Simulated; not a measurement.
The numbers below are computed, except where a source is named.
Am V, 91 electrons, occupied as [Rn] 5f4.5 7p0.5 (fractional occupations, a model configuration).

Level of theory: Dirac Kohn-Sham, PBE, spin-unpolarised, spherical densities, finite nucleus; open shells fill j = l - 1/2 first; Fermi nuclear charge, rms radius 5.9048 fm (a radial shooting solver on a logarithmic mesh with Libxc functionals).

Energy parts (eV):
| part | energy |
|---|---|
| total | -829756.18 |
| kinetic | 1032887.07 |
| electron-nucleus | -2152678.12 |
| Hartree | 303814.29 |
| exchange-correlation | -13779.42 |

Orbitals (lengths in bohr, moments of r in powers of bohr):
orbital,occ.,eigenvalue (eV),<r^2>
1s1/2,2,-125125.4,0.0002392
2s1/2,2,-23697.30,0.003502
2p1/2,2,-22906.54,0.002392
2p3/2,4,-18412.60,0.003553
3s1/2,2,-6079.882,0.02267
3p1/2,2,-5713.021,0.02028
3p3/2,4,-4668.883,0.02635
3d3/2,4,-4083.534,0.01969
3d5/2,6,-3875.528,0.02130
4s1/2,2,-1613.482,0.1044
4p1/2,2,-1445.195,0.1036
4p3/2,4,-1168.516,0.1303
4d3/2,4,-899.7007,0.1286
4d5/2,6,-849.3396,0.1370
4f5/2,6,-495.6046,0.1281
4f7/2,8,-482.1150,0.1321
5s1/2,2,-399.8021,0.4389
5p1/2,2,-332.5636,0.4724
5p3/2,4,-264.3027,0.5934
5d3/2,4,-165.0977,0.7331
5d5/2,6,-154.8263,0.7829
6s1/2,2,-94.7655,2.015
6p1/2,2,-74.0339,2.427
6p3/2,4,-61.4611,3.117
5f5/2,4.5,-48.5139,1.586
5f7/2,0,-47.0931,1.653
7p1/2,0.5,-27.3772,11.65
7p3/2,0,-24.6591,14.11

The highest occupied level is 7p1/2 at -27.377 eV. The configuration is held as typed, so some empty levels lie below it. Summed over all electrons, <r^2> = 50.66 bohr^2, which gives a Langevin (diamagnetic) susceptibility term of -40.1 x 10^-6 cm^3/mol. The electron density at the nucleus is 7.883e+06 e/bohr^3.

Cost: the run behind this needed 0.24 s (wall time) on one thread (processor not recorded).
